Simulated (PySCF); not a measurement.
The PySCF input:
```python
from pyscf import gto, scf, dft

mol = gto.M(
    atom='''
C     1.32517045    0.17996425   -0.00948946
C     0.06095864    0.44136230   -0.01602886
H     2.25652235    0.69360547   -0.03009773
H    -0.31124892    1.47566041   -0.05242127
C    -1.04589578   -0.57280156    0.02299841
H    -0.64250733   -1.58055333    0.05836424
H    -1.67008190   -0.40821458    0.90058097
H    -1.67408412   -0.47164793   -0.86130678
''',
    basis='6-31g**',
    spin=1,
    verbose=4,
)

mf = dft.UKS(mol)
mf.xc = 'b3lyp5'
mf.kernel()
```

Task: What does this run give for the HOMO energy, <S^2>, number of basis functions, dipole moment, Mulliken (on the basis functions themselves) charges in atom order, nuclear repulsion energy?

Result: 
```yaml
HOMO energy: -5.96 eV
"<S^2>": 0.760
number_of_basis_functions: 67
dipole_moment: 0.65 D
Mulliken (on the basis functions themselves) charges in atom order: C1 -0.16, C2 -0.07, H3 0.11, H4 0.10, C5 -0.33, H6 0.12, H7 0.12, H8 0.12
nuclear_repulsion_energy: 64.7735 Eh
```

These values belong to the state on which the SCF converged, which isn't shown to be the lowest.
